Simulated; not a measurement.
A set of 12 reactions (redistribution), with CCSD(T)/CBS values in kJ/mol:

| reaction | ΔE |
| --- | --- |
| `[NH2][GeH2][CH]=O` + `CBO[SiH](N)F` → `[NH2][GeH2][O][SiH](N)F` + `CBC=O` | 56.9 |
| `N[Si](O)(F)Cl` + `CN[SiH](N)[SiH3]` → `CN[Si](O)(F)Cl` + `N[SiH](N)[SiH3]` | -0.5 |
| `[CH3][Al]([F])[I]` + `CNBCl` → `[CH3][Al]([Cl])[I]` + `CNBF` | -20.5 |
| `F[SiH](Cl)S[SiH2]Cl` + `F[CH]([SiH3])[GeH3]` → `FC([SiH3])[SiH2]Cl` + `F[SiH](Cl)[S][GeH3]` | -0.1 |
| `C[CH](C)[Ga]([SH])[SH]` + `[OH][Ge][OH]` → `[SH][GaH][SH]` + `CC(C)[O][Ge][OH]` | 51.9 |
| `B[CH]([AlH2])BN` + `BO` → `NBO` + `B[CH](B)[AlH2]` | 1.9 |
| `[F][Al]([Cl])[SeH]` + `N=C[SiH2]O` → `N=C[SiH2][SeH]` + `[OH][Al]([F])[Cl]` | 19.7 |
| `C[CH](C)[Ga]([SH])[SH]` + `CC(C)O[SiH2]Cl` → `CC(C)[O][Ga]([SH])[CH](C)C` + `S[SiH2]Cl` | 86.6 |
| `CC[N](C)[Hf]([F])([F])[F]` + `CC[N](C)[Hf]([OH])([OH])[N](C)CC` → `CC[N](C)[Hf]([F])([F])[N](C)CC` + `CC[N](C)[Hf]([OH])([OH])[F]` | -17.9 |
| `BN([SiH3])[SiH3]` + `CO[Si](C)(N)O` → `CO[Si](N)(O)[SiH3]` + `BN(C)[SiH3]` | 130.5 |
| `S[SiH](Cl)CCl` + `BO[SiH](N)[SiH3]` → `BO[SiH](S)Cl` + `N[SiH]([SiH3])CCl` | 9.4 |
| `B[SiH](F)F` + `O[SiH]1C[Te]1` → `B[Si](O)(F)F` + `C1[SiH2][Te]1` | -30.5 |

Gas-phase electronic energies from the program, PBE0-D4/def2-TZVP geometries. CCSD(T)/CBS adds triple-zeta CCSD(T) − MP2 to the extrapolated MP2 energy (def2 sets, frozen cores). This one scheme is used for every species. Functionals use def2-TZVPP. B3LYP here is the variant with VWN-RPA as its local correlation; programs differ in this. Elements past krypton have def2 core potentials. For Ga, Ge, Hf, I, Se, Te outer-core shells are correlated without core-valence functions, which leaves a few kJ/mol of doubt a bond. Scalar relativity is left out up to krypton. Each species was taken in one conformer, which may not be the lowest. Close contacts that the SMILES don't draw, and that count in the energies: H···Al 2.01 Å in `B[CH](B)[AlH2]`; H···Hf 2.73 Å in `CC[N](C)[Hf]([F])([F])[N](C)CC`.

(1) Give the mean, mean absolute and largest difference (level minus CCSD(T)/CBS, kJ/mol) for: PBE-D4, B3LYP-D4, ωB97X-V, ωB97M-V, PBE, r2SCAN, B3LYP, SCS-MP2/def2-TZVPP, CCSD/def2-TZVPP, CCSD(T)/def2-TZVPP, HF/def2-QZVPP, MP2/def2-QZVPP, MP2/CBS(def2), CCSD/CBS(def2). (An estimate is asked.)

The largest T1 diagnostic in the set is 0.016, for `CBC=O` (customary mark 0.02).

CCSD(T)/CBS is a level of theory with its own doubt, and the functionals carry their triple-zeta basis error, so these figures describe this set and don't rank the functionals.

Answers

(1) The calculation gave: 
| level | mean | mean absolute | largest |
| --- | --- | --- | --- |
| PBE-D4 | -2.8 | 4.7 | -27.4 |
| B3LYP-D4 | -1.2 | 2.8 | -8.9 |
| ωB97X-V | -2.2 | 2.8 | -12.8 |
| ωB97M-V | -0.5 | 2.2 | -8.8 |
| PBE | -2.8 | 5.4 | -28.6 |
| r2SCAN | -2.2 | 2.4 | -12.6 |
| B3LYP | -1.3 | 4.0 | -12.6 |
| SCS-MP2/def2-TZVPP | 0.1 | 1.9 | 5.6 |
| CCSD/def2-TZVPP | -1.1 | 1.6 | -6.6 |
| CCSD(T)/def2-TZVPP | -1.1 | 1.6 | -5.7 |
| HF/def2-QZVPP | -1.6 | 7.8 | -24.1 |
| MP2/def2-QZVPP | 1.7 | 2.3 | 9.8 |
| MP2/CBS(def2) | 2.1 | 2.7 | 10.3 |
| CCSD/CBS(def2) | 0.0 | 1.0 | 2.8 |

Wall times of runs on species here (5 to 29 atoms): PBE-D4/def2-TZVPP single point (47 runs), 0.75 to 11 s each on 2 to 11 threads, plus one NVIDIA H100 GPU for 14 of the runs; B3LYP-D4/def2-TZVPP single point (47 runs), 0.85 to 13 s each on 2 to 11 threads, plus one NVIDIA H100 GPU for 14 of the runs; wB97X-V/def2-TZVPP single point (47 runs), 2.2 to 22 s each on 2 to 11 threads, plus one NVIDIA H100 GPU for 14 of the runs; wB97M-V/def2-TZVPP single point (47 runs), 2.7 to 29 s each on 2 to 11 threads, plus one NVIDIA H100 GPU for 14 of the runs; PBE0-D4/def2-TZVP relaxation (47 runs), 3.9 s to 2.9 min each on 2 to 11 threads, plus one NVIDIA H100 GPU for 14 of the runs; PBE0-D4/def2-TZVP vibrational analysis (25 runs), 13 s to 5.1 min each on 2 to 4 threads, plus one NVIDIA H100 GPU for 2 of the runs. They ran on various AMD EPYC and Arm Neoverse processors (where recorded). Some hosts and some GPUs were shared, so the times are rough. The program was a development build.
